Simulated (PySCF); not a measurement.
# Static response to an electric field

C4H10OSi.
SMILES with atom numbers: `[CH3:1][CH2:2][C:3](=[O:4])[CH2:5][SiH3:6]` (hydrogens: H7, H8, H9 on C1; H10, H11 on C2; H12, H13 on C5; H14, H15, H16 on Si6)

Cartesian coordinates in Å at the GFN2-xTB level; atoms count from 1:
```xyz
16
C4H10OSi angstrom
C      2.3289    0.6216   -0.2318
C      1.1700   -0.0302    0.5100
C      0.1614   -0.6596   -0.4322
O      0.3850   -0.8363   -1.6062
C     -1.1441   -1.0103    0.1972
Si    -2.3649    0.4402   -0.0791
H      3.0679    1.0027    0.4690
H      2.8039   -0.1025   -0.8886
H      1.9676    1.4443   -0.8438
H      0.6532    0.6954    1.1421
H      1.5436   -0.8258    1.1617
H     -1.0312   -1.2082    1.2613
H     -1.5568   -1.8927   -0.2903
H     -1.8602    1.6150    0.6385
H     -2.4794    0.7205   -1.5055
H     -3.6526    0.0346    0.4863
```

Level: CAM-B3LYP/def2-SVPD (PySCF), static field, nuclei fixed, core orbitals frozen in the response. The polarisability tensor in these axes (au):

```
x   89.73  0.26 -2.17
y    0.26 69.82  1.42
z   -2.17  1.42 73.91
```

Task: What are the eigenvalues, a third of the trace, and Δα (Δα² = ½Σ(αi − αj)² over the three pairs)?

Result: Principal values 69.33, 74.10 and 90.02 au; mean 77.82 au = 11.53 Å³ = 12.83 × 10⁻⁴⁰ C²·m²/J; Δα = 18.76 au (24 % of the mean).

Task: What is the dipole moment, and where does it point?

Result: (-0.62, 0.32, 2.84) D, 2.93 D in size, pointing from the negative to the positive side. Measured along this direction, the outermost atoms are O4 at the negative end and H12 and H16 at the positive end.

Task: Refractivity n − 1 of an ideal gas of it at 298.15 K and 1 atm, from the electronic α?

Result: N = p/kT = 2.4615 × 10¹⁹ cm⁻³, so n − 1 = 2π × N × 11.53 × 10⁻²⁴ cm³ = 1783 × 10⁻⁶ at long wavelengths, for an ideal gas.

Task: What are the principal values of the traceless quadrupole moment, Θ = ½Σq(3rr − r²1), about the centre of nuclear charge?

Result: -7.97, 3.49, 4.48 D·Å. The values depend on the origin, since the dipole doesn't vanish. The electronic extent ⟨r²⟩ about the same centre is 949 bohr², a root-mean-square distance of 2.18 Å for the 56 electrons.

Task: Form Σ f/ω² (atomic units) for the 8 lowest TDDFT singlets, given as eV and f, and set it beside the mean polarisability, which is this sum over all singlets: 4.54, 0.0018; 6.85, 0.0174; 7.63, 0.0544; 7.80, 0.0378; 7.84, 0.0958; 8.13, 0.0148; 8.30, 0.0191; 8.35, 0.0160.

Result: They add up to 3.19 au, 4.1 % of the 77.82 au; the largest single term is 1.15 au, from the state at 7.84 eV. Terms in order: 0.06, 0.27, 0.69, 0.46, 1.15, 0.17, 0.21, 0.17 au. Higher excitations give the rest. The strengths listed sum to 0.257.

Task: Estimate the molar refractivity from the static electronic polarisability.

Result: Lorentz–Lorenz: R = (4π/3)N_A α = 2.5225 cm³/(mol·Å³) × 11.53 Å³ = 29.1 cm³/mol, in the limit of long wavelengths.

The structure is a single GFN2-xTB conformer in the gas phase; no vibrational or solvent corrections.

Run time: the TDDFT CAM-B3LYP/def2-SVPD run behind this (16 atoms in its input) took 70 s (wall time) on one thread of Intel Xeon at 2.7 GHz, with a peak memory of 0.94 GiB. The host was shared with other jobs.
